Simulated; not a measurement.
Results of a calculation; reference values are marked as such.
Question: Cf, 98 electrons, occupied as [Rn] 5f10 7s2. Level of theory: non-relativistic Kohn-Sham, TPSS, spin-polarised, spherical densities, point nucleus; open shells are filled with parallel spins first (spin-orbit coupling, left out, can overturn this in heavy ions); meta-GGA in the generalised Kohn-Sham scheme; relativity is left out, which matters for an element this heavy (a radial shooting solver on a logarithmic mesh with Libxc functionals). Some entries of the table are withheld. Estimate them.

orbital,occ.,eigenvalue (hartree),<r> (bohr)
1s up,1,-4211.511,0.01542
1s down,1,-4211.511,0.01542
2s up,1,-739.6521,0.06438
2s down,1,-739.6511,0.06438
2p up,3,-717.0022,0.05426
2p down,3,-717.0017,0.05426
3s up,1,-190.1762,0.1595
3s down,1,-190.1501,0.1595
3p up,3,-178.9696,0.1510
3p down,3,-178.9458,0.1510
3d up,5,-158.1045,0.1305
3d down,5,-158.0870,0.1305
4s up,1,-49.47613,0.3363
4s down,1,-49.46977,0.3363
4p up,3,-44.17883,0.3347
4p down,3,-44.17098,0.3347
4d up,5,-34.29732,0.3287
4d down,5,-34.28562,0.3286
4f up,7,-20.53528,0.3110
4f down,7,-20.51388,0.3110
5s up,1,-10.76454,0.6839
5s down,1,-10.68254,0.6830
5p up,3,-8.63484,0.7092
5p down,3,-8.54769,0.7081
5d up,5,-4.87148,0.7767
5d down,5,-4.77481,0.7757
6s up,1,-1.43380,(1)
6s down,1,-1.37693,(2)
6p up,3,-0.85470,1.759
6p down,3,-0.81127,1.786
5f up,7,-0.49097,1.078
5f down,3,-0.39591,1.098
7s up,1,-0.12248,4.728
7s down,1,-0.11924,4.791

Answer: 
(1) 6s up <r> (bohr): 1.557
(2) 6s down <r> (bohr): 1.575

The run behind this took 0.23 s of wall time on one thread (processor not recorded).
